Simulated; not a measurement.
**Which is lower?**

The two ends of one reaction step of CH$_{4}$BF$_{3}$O, closed shell (PBE0-D4/def2-TZVP).

A:

```xyz
10
angstrom
B 0.1060 -1.3688 -0.1394
F 0.4286 -1.9728 -1.3067
F -1.1077 -1.6484 0.3797
F 1.1160 -1.2922 0.7670
H 0.6564 0.4464 -1.2433
O -0.0803 0.2313 -0.6594
C -0.2376 1.2278 0.3643
H -1.0941 0.9154 0.9556
H -0.4398 2.1877 -0.1089
H 0.6526 1.2734 0.9912
```

B:

B1  (-0.418, -1.263, 0.648)
F2  (0.661, -0.044, -2.672)
F3  (-0.508, -2.463, 0.120)
F4  (-0.731, -1.091, 1.920)
H5  (0.413, -0.261, -1.797)
O6  (-0.010, -0.238, -0.128)
C7  (0.120, 1.088, 0.389)
H8  (-0.728, 1.337, 1.026)
H9  (0.154, 1.761, -0.465)
H10  (1.046, 1.173, 0.959)
(Å)

Basis: def2-TZVPP; cores frozen in the correlated methods. B3LYP uses VWN-RPA correlation.

Problem. Which structure is lower at CCSD(T), and by how much? (To be estimated.)

Solution. The calculation gives: A, by 8.87 kcal/mol (electronic energy, against the other). By their contacts, A is CH₄BF₃O ([CH3][OH][B]([F])([F])[F]) and B is a complex of CH₃BF₂O ([CH3][O][B]([F])[F]) + HF.

All methods give the same order:

```
      method  E(B) − E(A) (kcal/mol)
       SPW92                   11.11
      PBE-D4                    6.44
     BLYP-D4                    4.52
   r2SCAN-D4                    9.58
      B97M-V                    9.00
     PBE0-D4                    7.99
    B3LYP-D4                    6.19
  r2SCAN0-D4                   10.10
    BHLYP-D4                    8.15
CAM-B3LYP-D4                    8.02
     wB97X-V                    9.12
     wB97M-V                    9.23
      B2PLYP                    7.03
    PBE-QIDH                    9.13
  RPA on PBE                    8.85
          HF                    7.03
         MP2                    8.26
        CCSD                    8.79
     CCSD(T)                    8.87
```

T1 diagnostic: at most 0.012.

Labels in which every atom is bracketed show which atoms are joined, not bond orders.

For scale, one of the runs: CCSD(T)/def2-TZVPP, 242 basis functions, launched by `dft run in.yaml --threads 8 --pin off --events-out ev --progress --plain --max-ram 19148MiB`. Time: 2.1 min of wall clock on 8 CPU threads of an Arm Neoverse V1; the host was shared. Peak host memory: 5.5 GiB.
